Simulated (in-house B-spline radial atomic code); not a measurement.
Orbital energies and mean radii along the 42-electron series, configuration [Kr] 4d6. The effective charge is n√(-2ε), a non-relativistic measure. Computed with a B-spline radial code for spherical atoms: Dirac-Hartree-Fock, average of the configuration, finite nuclei.

For ions that NIST doesn't list, the configuration is carried over from the isoelectronic series.

```json
{"ion": "Fl72+", "Z": "114", "energy of 4s1/2 (Eh)": "-268.21", "mean radius of 4s1/2 (bohr)": "0.20925", "energy of 3d3/2 (Eh)": "-422.23", "mean radius of 3d3/2 (bohr)": "0.10021", "effective charge of 4s1/2": "92.643"}
{"ion": "Mc73+", "Z": "115", "energy of 4s1/2 (Eh)": "-276.01", "mean radius of 4s1/2 (bohr)": "0.20602", "energy of 3d3/2 (Eh)": "-432.51", "mean radius of 3d3/2 (bohr)": "0.099054", "effective charge of 4s1/2": "93.981"}
{"ion": "Lv74+", "Z": "116", "energy of 4s1/2 (Eh)": "-283.99", "mean radius of 4s1/2 (bohr)": "0.20284", "energy of 3d3/2 (Eh)": "-442.93", "mean radius of 3d3/2 (bohr)": "0.097916", "effective charge of 4s1/2": "95.329"}
{"ion": "Ts75+", "Z": "117", "energy of 4s1/2 (Eh)": "-292.16", "mean radius of 4s1/2 (bohr)": "0.19971", "energy of 3d3/2 (Eh)": "-453.47", "mean radius of 3d3/2 (bohr)": "0.096799", "effective charge of 4s1/2": "96.69"}
{"ion": "Og76+", "Z": "118", "energy of 4s1/2 (Eh)": "-300.51", "mean radius of 4s1/2 (bohr)": "0.19661", "energy of 3d3/2 (Eh)": "-464.15", "mean radius of 3d3/2 (bohr)": "0.095703", "effective charge of 4s1/2": "98.063"}
```

Question: How does the screening of 4s1/2 change?

Answer: Z less the effective charge goes from 21.36 at Z = 114 to 19.94 at Z = 118.

Timing: 5 timed runs behind this took 0.62 to 0.73 s of wall time each (median 0.67 s), on one thread (processor not recorded).
